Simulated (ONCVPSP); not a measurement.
## promethium: ONCV pseudisation with LDA (Perdew-Wang 92), fully relativistic reference atom.

promethium (Pm), optimised norm-conserving Vanderbilt (ONCV), made with ONCVPSP 4.0.1 (LDA (Perdew-Wang 92), fully relativistic). Core [Kr] 4d10, reference 4f5 5s2 5p6 6s2. Waves: 5s+6s: rc 2.35 bohr, ncon 4, nbas 9, qcut 4.3 1/bohr, 2 projectors; 5p: rc 1.80 bohr, ncon 3, nbas 7, qcut 4.1 1/bohr, 2 projectors, debl 0.6 Ha; d scattering state at 0.02 Ha: rc 2.40 bohr, ncon 3, nbas 7, qcut 3.6 1/bohr, 2 projectors, debl 1.5 Ha; 4f: rc 0.80 bohr, ncon 4, nbas 7, qcut 13.9 1/bohr, local. Local part: the f channel. Core correction: none.

Open shells are filled in proportion to 2j + 1.

All-electron outer shells of the reference configuration (LDA (PZ), scalar-relativistic, ld1.x):

```
shell  level (eV)  outermost node (bohr)  outermost maximum (bohr)
   5s      -41.98                   0.70                      1.29
   5p      -22.75                   0.75                      1.46
   6s       -3.68                   1.73                      3.68
   4f       -2.34                      –                      0.64
```

Task: Does this generation succeed?

Result: No. ONCVPSP 4.0.1 stopped with "oncvpsp_r: lschvkbb convergence ERROR, n= 4 l= 3": the bound-state solver with the separable projectors failed.

Time and hardware: the ONCVPSP run behind this lasted 2.3 s of wall time on one thread (processor not recorded).
